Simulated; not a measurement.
# One molecule, several partners

C₂H₄ (SMILES C=C) beside different partners, each pair relaxed from a docking trial to one local arrangement, named by its closest contact against the van der Waals radii; a more strongly bound one may exist. Pairs that react, share a proton or have a doubtful reference are left out. Counterpoise interaction energies from the frozen fragments; negative means bound. Gas-phase electronic energies, without zero-point energy, by CCSD(T) at an estimated basis limit (MP2 extrapolated from triple and quadruple zeta, plus CCSD(T) − MP2 in triple zeta); the program, def2-TZVPPD and QZVPPD, frozen cores, on PBE0-D4/def2-TZVP (TZVPD for anions) structures. Extrapolation: Hartree–Fock as exp(−7.88 √X), correlation as X^−2.97.

```tsv
partner	closest contact, atom of C₂H₄ first (Å)	interaction energy (kJ/mol)
C₂F₄ (SMILES FC(F)=C(F)F)	C···C 3.55	-7.3
Cl⁻	H···Cl 2.47	-21.9
HF	C···H 2.20	?
F⁻	H···F 1.67	-49.0
OH⁻	H···O 1.79	-43.7
Cl₂	H···Cl 3.16	-4.9
```

Question: What is the interaction energy with HF? (An estimate is asked for; the value comes from the calculation.)

Answer: Computed: -18.9 kJ/mol. It counts from the two fragments frozen as in the pair.

Question: Which of these pairs would not bind at these structures without electron correlation? (A judgement: the text doesn't fix the answer.)

Answer: Computed: C₂F₄ (SMILES FC(F)=C(F)F), Cl₂: the Hartree–Fock interaction is repulsive at this distance, so correlation does the binding there; at its own, longer distance Hartree–Fock may still bind a polar pair.

No T1 diagnostic of these runs exceeds 0.026.

For scale, one of the runs: CCSD(T)/def2-TZVPPD, 376 basis functions, launched by `dft run in.yaml --threads 2 --pin off --events-out ev --progress --plain --max-ram 32768MiB --backend cuda --devices 0, --max-vram 18GiB`. The run took 31 s on 2 CPU threads of an AMD EPYC 7R13 and a share of one NVIDIA H100 (shared host), with 0.89 GiB of host memory at its peak.
